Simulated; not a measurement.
Computed with an electronic-structure code on PBE0-D4/def2-TZVP structures; ΔE is electronic, products minus reactants. CBS: MP2 limit from def2 TZ/QZ plus the TZ coupled-cluster correction, frozen cores. DFT in def2-TZVPP. For Ge outer-core shells are correlated without core-valence functions, which leaves a few kJ/mol of doubt a bond. Scalar relativity is left out up to krypton. Each species was taken in one conformer, which may not be the lowest.

Consider the ligand exchange at the Si–C bond: `NC(F)[SiH3]` + `[OH][GeH]([F])[F]` → `[F][GeH]([F])[O][SiH3]` + `NCF`.

`NC(F)[SiH3]`:

```xyz
10

N    -0.736    0.799    1.018
C    -0.646   -0.239    0.078
F    -0.708   -1.532    0.672
Si    0.980   -0.143   -0.910
H     0.037    0.824    1.668
H    -1.614    0.819    1.521
H    -1.514   -0.194   -0.587
H     2.097    0.015    0.059
H     0.936    1.034   -1.816
H     1.167   -1.383   -1.703
```

`[OH][GeH]([F])[F]`:

Cartesian coordinates in Å:
```
O 0.608 1.236 -0.216
Ge -0.265 -0.193 0.263
F 0.844 -1.486 0.500
F -1.236 -0.733 -1.050
H 1.149 1.118 -1.002
H -1.099 0.058 1.504
```

`[F][GeH]([F])[O][SiH3]`:

Z-matrix (Å, degrees):
```
Ge
F 1 1.718
O 1 1.729 2 108.3
F 1 1.717 2 104.7 3 115.5
H 1 1.517 2 111.3 3 -124.4
Si 3 1.652 1 137.1 2 51.3
H 6 1.483 3 107.9 1 132.7
H 6 1.483 3 108.9 1 -108.2
H 6 1.485 3 110.5 1 12.4
```

`NCF`:

```xyz
7

N     0.727   -0.259   -0.450
C    -0.380   -0.072    0.390
F    -1.092    1.112    0.133
H     0.470   -0.345   -1.423
H     1.425    0.463   -0.345
H    -1.093   -0.888    0.262
H    -0.057   -0.011    1.432
```

```tsv
species	LC-ωPBE energy (Eh)
`NC(F)[SiH3]`	-485.68559
`[OH][GeH]([F])[F]`	-2352.93157
`[F][GeH]([F])[O][SiH3]`	-2643.57774
`NCF`	-195.08418
```

Q: Work out ΔE.

A: ΔE = (-2643.57774) + (-195.08418) − (-485.68559) − (-2352.93157) = -0.04476 Eh = -28.1 kcal/mol. CCSD(T)/CBS gives -29.8 kcal/mol.

Largest T1 diagnostic among the species: 0.012.

From r2SCAN to r2SCAN0 (25 % exact exchange), in def2-TZVPP and without D4, ΔE moves by −1.3 kcal/mol. Leaving LDA and LC-ωPBE aside and taking each functional with its dispersion term where it has one, the values, not all of them listed here, spread over 8.0 kcal/mol, from BHLYP-D4 to revPBE-D4. LDA lies +0.9 kcal/mol from PBE without D4. In def2-TZVPP, CCSD(T) changes the Hartree–Fock value by +6.0 kcal/mol (the triples alone add +0.9 kcal/mol) and MP2 changes it by +5.4 kcal/mol.

Wall-clock times of runs on species here (6 to 10 atoms): LC-wPBE/def2-TZVPP single point (2 runs), 1.1 to 3.3 s each on 2 threads; revPBE-D4/def2-TZVPP single point (4 runs), 0.85 to 2.6 s each on 2 to 4 threads; PBE-D4/def2-TZVPP single point (4 runs), 1.1 to 3.3 s each on 2 to 4 threads; PBE0-D4/def2-TZVPP single point (4 runs), 1.1 to 4.2 s each on 2 to 4 threads; PBE0-D4/def2-TZVP relaxation (4 runs), 8 s to 1.7 min each on 2 to 4 threads; PBE0-D4/def2-TZVP vibrational analysis (3 runs), 32 s to 2.5 min each on 2 threads. They ran on various AMD EPYC and Arm Neoverse processors (where recorded). Some hosts were shared, so the times are rough. The program was a development build.
